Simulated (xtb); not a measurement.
CrO3, triplet, geometry from GFN2-xTB (such geometries of metal compounds can be far from the true shape) (the multiplicity is a formal guess).

Here is a job for xtb.
```
$ xtb mol.xyz --gfn 0 --uhf 2 --alpb ch2cl2 --json

# file mol.xyz
4

Cr    -0.00000000     0.00000000    -0.00000000
O     -1.06904109    -1.12345163    -0.13471675
O     -0.06369537     1.25002432    -0.92548535
O      1.13273646    -0.12657268     1.06020210
```

Question: Give the total energy at the level GFN0-xTB with ALPB(ch2cl2) (xtb).

Answer: -12.0096 Eh

Question: Give the partial charges in atom order at the level GFN0-xTB with ALPB(ch2cl2).

Answer: Cr1 2.43, O2 -0.81, O3 -0.81, O4 -0.81
